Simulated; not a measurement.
`N=[C](N)[InH2]` and `N=C(N)BF` differ in one atom or group.

PBE0-D4/def2-TZVP geometries, multiplicity 1. Each molecule was computed in one conformer, which needn't be the lowest.

Elements past krypton have def2 core potentials.

```tsv
property	`N=[C](N)[InH2]`
LUMO energy (B3LYP/def2-TZVPP) / eV	-2.32
HOMO–LUMO gap (ωB97M-V/def2-TZVPP) / eV	8.22
size of the dipole moment (B3LYP/def2-TZVPP) / D	2.32
HOMO energy (B3LYP/def2-TZVPP) / eV	-6.34
size of the dipole moment (PBE/def2-TZVPP) / D	2.11
size of the dipole moment (ωB97M-V/def2-TZVPP) / D	2.48
```

Question: Give the same properties after the change, and the shifts. (Best estimate.)

Answer: Computed: 
```tsv
property	`N=C(N)BF`	shift
LUMO energy (B3LYP/def2-TZVPP) / eV	-2.07	0.25
HOMO–LUMO gap (ωB97M-V/def2-TZVPP) / eV	9.66	1.44
size of the dipole moment (B3LYP/def2-TZVPP) / D	1.65	-0.67
HOMO energy (B3LYP/def2-TZVPP) / eV	-6.93	-0.59
size of the dipole moment (PBE/def2-TZVPP) / D	1.69	-0.42
size of the dipole moment (ωB97M-V/def2-TZVPP) / D	1.70	-0.78
```

With PBE0 the HOMO falls by 0.63 eV and the LUMO rises by 0.20 eV, so the gap widens by about 0.83 eV. PBE moves the HOMO by -0.65 eV and ωB97M-V by -0.66 eV. Dipoles are sizes alone; their direction can turn.

B3LYP here is the variant with VWN-RPA as its local correlation; programs differ in this.

Positive LUMOs are unbound, so they and the gaps depend on the basis.

Wall-clock times of runs on species here (9 atoms): PBE0-D4/def2-TZVPP single point (2 runs), 2.8 to 4 s each; B97M-V/def2-TZVPP single point (2 runs), 7.5 to 13 s each; wB97M-V/def2-TZVPP single point (2 runs), 9 to 17 s each; PBE0-D4/def2-TZVP relaxation (2 runs), 32 to 97 s each; PBE0-D4/def2-TZVP vibrational analysis (2 runs), 2 to 3 min each. They ran on 2 threads of AMD EPYC 7B13 or Arm Neoverse V1. The hosts were shared, and the program was a development build.
